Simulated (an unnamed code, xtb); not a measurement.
One start relaxed at several levels (xtb for GFN2-xTB, else the unnamed code in def2-TZVP; the unnamed code runs restricted): C2H10Ge2, drawn as [CH3][GeH2][CH2][GeH3].

```xyz
14

Ge     0.9940    -0.6769     0.5032
C      0.7511     0.8279    -0.7051
Ge    -0.8645     1.7987    -0.2260
C     -0.4548    -1.9534     0.2708
H      2.3404    -1.3735     0.1819
H      1.0102    -0.1698     1.9676
H      0.6656     0.4565    -1.7468
H      1.6244     1.5072    -0.6250
H     -2.0971     0.8765    -0.4045
H     -1.0112     3.0361    -1.1475
H     -0.7687     2.2593     1.2509
H     -1.4165    -1.4785     0.5532
H     -0.2755    -2.8362     0.9178
H     -0.4973    -2.2738    -0.7902
```
Charge 0, spin multiplicity 1.

Bonds are judged by distance (1.2 times the sum of covalent radii, 1.32 for bridging hydrogen, 1.5 where pieces are held stiffly; atoms across a flat four-ring of two O, N, S or halogen bridges, and doubly bridged s-block atoms, are not joined).

```json
[
 {"level": "GFN2-xTB", "first stationary point": "minimum", "lowering from it (kcal/mol)": "0.0", "final structure": "same bonds", "point group": "C1", "C–Ge bonds (Å)": "1.961 to 1.975", "C–H bonds (Å)": "1.087 to 1.090", "Ge–H bonds (Å)": "1.494 to 1.511", "lowest mode (cm⁻¹)": "43", "rough cost (core-s, shared machine)": "-"},
 {"level": "PBE", "first stationary point": "minimum", "lowering from it (kcal/mol)": "0.0", "final structure": "same bonds", "point group": "C1", "C–Ge bonds (Å)": "1.970 to 1.976", "C–H bonds (Å)": "1.098 to 1.100", "Ge–H bonds (Å)": "1.549 to 1.555", "lowest mode (cm⁻¹)": "36", "rough cost (core-s, shared machine)": "400"},
 {"level": "B3LYP (VWN5)", "first stationary point": "minimum", "lowering from it (kcal/mol)": "0.0", "final structure": "same bonds", "point group": "C1", "C–Ge bonds (Å)": "1.970 to 1.976", "C–H bonds (Å)": "1.090 to 1.092", "Ge–H bonds (Å)": "1.541 to 1.547", "lowest mode (cm⁻¹)": "37", "rough cost (core-s, shared machine)": "1000"}
]
```

GFN2-xTB: Another start of this set ends 13.9 kcal/mol lower at this level (C[CH2][GeH2][GeH3]; C1).
PBE: Another start of this set ends 12.3 kcal/mol lower at this level ([CH3][GeH]([CH3])[GeH3]; Cs).
B3LYP (VWN5): Another start of this set ends 11.8 kcal/mol lower at this level ([CH3][GeH]([CH3])[GeH3]; Cs).
